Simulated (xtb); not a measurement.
H9N3Si3, charge -1, doublet, at a GFN2-xTB geometry (a state made from the parent by changing its charge; the spin is typed, not shown lowest). Base run: GFN2-xTB run with xtb.

The xtb input:
```
$ xtb mol.xyz --gfn 2 --chrg -1 --uhf 1 --json

# file mol.xyz
15

Si     1.66547442    -0.48907564    -0.59819950
N      0.59418415    -1.50472773     0.32249669
Si    -1.10568783    -1.24155363     0.41227852
N     -1.39538756     0.41725957     0.77463053
Si    -0.62575011     1.72431754    -0.07751450
N      1.00420036     1.12074811    -0.34532915
H      1.74247123    -0.70119423    -2.07046356
H      3.01349731    -0.73837966    -0.04327928
H      0.87755749    -2.46913715     0.37976229
H     -1.69090226    -1.51990684    -0.97964277
H     -1.83115545    -2.19718535     1.28224697
H     -2.32319235     0.62288539     1.10713860
H     -0.75163728     2.89885584     0.81235450
H     -1.16994070     2.11228503    -1.40861257
H      1.63581267     1.84718153    -0.65399401
```

The base run was repeated with changes; each row names its change, and settings that it needs were set with it.

```
change                         ΔE vs base (kcal/mol)  SCF cycles
-----------------------------  ---------------------  ----------
base                                           0.000          14
charge = 0; multiplicity = 1                    64.8          13
charge = -1; multiplicity = 6                  296.5          26
charge = 0; multiplicity = 3                   178.7          21
charge = 1; multiplicity = 2                   352.7          19
charge = -1; multiplicity = 4                  133.9          24
charge = -2; multiplicity = 1                  48.29          17
```

All states are at the same geometry, so the differences are vertical. In GFN-xTB differences between charges lack an empirical shift and aren't ionisation energies, and spin states lack spin polarisation.
